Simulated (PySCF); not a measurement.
SMILES FC([C@]1(C)S[C@@H]1C#N)(F)F, C5H4F3NS

Geometry:
| atom | x (Å) | y (Å) | z (Å) |
| --- | --- | --- | --- |
| C1 | -0.991 | -1.376 | 0.121 |
| C2 | -0.079 | -0.192 | 0.329 |
| C3 | -0.797 | 1.132 | 0.128 |
| F4 | -1.936 | 1.180 | 0.834 |
| F5 | -1.145 | 1.288 | -1.162 |
| F6 | -0.083 | 2.201 | 0.472 |
| S7 | 1.117 | -0.235 | 1.681 |
| C8 | 1.348 | -0.278 | -0.126 |
| C9 | 2.001 | 0.826 | -0.744 |
| N10 | 2.545 | 1.693 | -1.253 |
| H11 | -1.376 | -1.370 | -0.899 |
| H12 | -0.450 | -2.303 | 0.295 |
| H13 | -1.833 | -1.328 | 0.810 |
| H14 | 1.677 | -1.240 | -0.512 |

Method: GIAO PBE/pcSseg-1 magnetisability, rotational g tensor and spin-rotation constants, non-relativistic, gas phase in PySCF. Geometry: GFN2-xTB.

Q: Give the nuclear spin-rotation constants along the inertial axes (H = +C I·J) beside the isotropic shieldings.

A: Rotational constants 1.4621, 1.1721, 0.9014 GHz. A star marks the isotopologue with that one atom substituted, in its own axes.
| atom | isotope | Caa (kHz) | Cbb (kHz) | Ccc (kHz) | mean (kHz) | σ (ppm) |
| --- | --- | --- | --- | --- | --- | --- |
| F4 | 19F | 1.552 | 2.034 | 1.122 | 1.569 | 235.6 |
| F5 | 19F | 1.917 | 1.395 | 1.324 | 1.545 | 239.8 |
| F6 | 19F | 2.209 | 1.504 | 1.034 | 1.583 | 241.4 |
| N10 | 14N | 0.281 | 0.086 | 0.203 | 0.190 | -45.4 |
| H11 | 1H | -0.153 | -0.077 | -0.019 | -0.083 | 29.3 |
| H12 | 1H | -0.115 | -0.039 | -0.096 | -0.083 | 30.8 |
| H13 | 1H | -0.014 | -0.107 | -0.079 | -0.067 | 29.2 |
| H14 | 1H | -0.107 | -0.102 | -0.028 | -0.079 | 28.6 |
| C1 | 13C* | 0.227 | 0.186 | 0.138 | 0.184 | 158.8 |
| C2 | 13C* | 0.398 | 0.191 | 0.154 | 0.248 | 127.8 |
| C3 | 13C* | 0.483 | 0.385 | 0.290 | 0.386 | 43.1 |
| S7 | 33S* | 0.349 | 0.253 | 0.291 | 0.298 | 492.7 |
| C8 | 13C* | 0.272 | 0.172 | 0.137 | 0.194 | 154.2 |
| C9 | 13C* | 0.509 | 0.134 | 0.386 | 0.343 | 66.3 |

For the geometry as given, no vibrational averaging.

Timing: the PySCF run behind this (14 atoms in its input) took 52 s of wall time on one thread of Arm Neoverse V2, with a peak memory of 0.71 GiB. The host was shared, so the time is rough.
